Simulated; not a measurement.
Species: Ru IV. Configuration: [Ar] 3d10 4s2 4p5 4d6 (not the ground configuration). Calculated with a radial shooting solver on a logarithmic mesh with Libxc functionals: scalar-relativistic Kohn-Sham, exchange-only B88, spin-polarised, spherical densities, finite nucleus; open shells are filled with parallel spins first (spin-orbit coupling, left out, can overturn this in heavy ions); Fermi nuclear charge, rms radius 4.4809 fm.

Unscreened Slater integrals over Kohn-Sham orbitals (cm^-1). They are taken over the spin-up orbitals.

F0(4d,4d): 140410
F2(4d,4d): 71035
F4(4d,4d): 46718
F0(4d,4p): 156210
F2(4d,4p): 77687
G1(4d,4p): 97506
G3(4d,4p): 59793
F0(4d,4s): 161190
G2(4d,4s): 71403
F0(4p,4p): 179000
F2(4p,4p): 94280
F0(4p,4s): 186730
G1(4p,4s): 126940
F0(4s,4s): 195720

Derived for the open shells (J is the average intra-shell exchange parameter used in DFT+U). 4p: J = F2/5 = 18860 cm^-1. 4d: Racah B = F2/49 - 5 F4/441 = 920.0 cm^-1, C = 35 F4/441 = 3708 cm^-1, C/B = 4.03, F4/F2 = 0.658, J = (F2 + F4)/14 = 8411 cm^-1.

The calculation behind this needed 0.28 s on one thread (processor not recorded).
